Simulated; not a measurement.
Program: an electronic-structure code. Geometries: PBE0-D4/def2-TZVP. ΔE: electronic, gas phase. CCSD(T)/CBS is the MP2 limit (def2-TZVPP, def2-QZVPP) plus CCSD(T) − MP2 in def2-TZVPP, frozen cores. This one scheme is used for every species. DFT in def2-TZVPP. HSE06 is defined as in plane-wave codes. Open shells (•) are unrestricted, without spin–orbit coupling. One conformer a species, not always the lowest.

Reaction (homolysis of the B–C bond): `BC[SiH2]O` → `[BH2]`• + `[CH2][SiH2]O`•

(1) What is ΔE at CCSD(T)/CBS? (Best estimate.)

(2) What do these levels give: LDA (SPW92), B97M-V, r2SCANh-D4, HSE06-D4, ωB97X-V, revPBE, RPA@PBE/def2-TZVPP, CCSD(T)/def2-SVP, HF/def2-QZVPP, MP2/def2-QZVPP, MP2/CBS(def2), CCSD/CBS(def2)? (Estimate.)

Largest T1 diagnostic among the species: 0.012.

Answers

(1) The calculation gave: +465.4 kJ/mol.

(2) The program gave: LDA (SPW92) 533.0, B97M-V 465.5, r2SCANh-D4 440.1, HSE06-D4 460.3, ωB97X-V 468.5, revPBE 434.7, RPA@PBE/def2-TZVPP 439.2, CCSD(T)/def2-SVP 453.6, HF/def2-QZVPP 331.4, MP2/def2-QZVPP 475.9, MP2/CBS(def2) 479.8, CCSD/CBS(def2) 454.2 kJ/mol.

At CCSD(T), def2-SVP lies −11.8 kJ/mol from the extrapolated value and def2-TZVPP −9.1 kJ/mol: correlation converges slowly with the basis, and small sets miss more of it in the bonded molecule than in its fragments. Leaving LDA and LC-ωPBE aside and taking each functional with its dispersion term where it has one, the values, not all of them listed here, spread over 35.3 kJ/mol, from r2SCAN0-D4 to ωB97M-V. LDA lies +73.3 kJ/mol from PBE without D4, its usual overbinding. The D4 term adds +9.7 kJ/mol with B3LYP and +5.2 kJ/mol with PBE0; it sums over pairs of atoms, weighted by their polarisabilities, and B3LYP, whose exchange is more repulsive, gets the larger term.

B3LYP here is the variant with VWN-RPA as its local correlation; programs differ in this.

Wall times of runs on species here (3 to 11 atoms): LC-wPBE/def2-TZVPP single point (2 runs), 0.81 to 2.8 s each; HSE06-D4/def2-TZVPP single point, 3.2 s; r2SCANh-D4/def2-TZVPP single point (3 runs), 0.81 to 4.4 s each; B97M-V/def2-TZVPP single point (3 runs), 2.6 to 8.5 s each; MP2/def2-QZVPP single point (2 runs), 12 to 22 s each; CCSD(T)/def2-TZVPP single point (3 runs), 1.4 s to 4.8 min each. They ran on 2 threads of AMD EPYC 7B13 or AMD EPYC 7R13 (where recorded). Some hosts were shared with other jobs. The program was a development build.
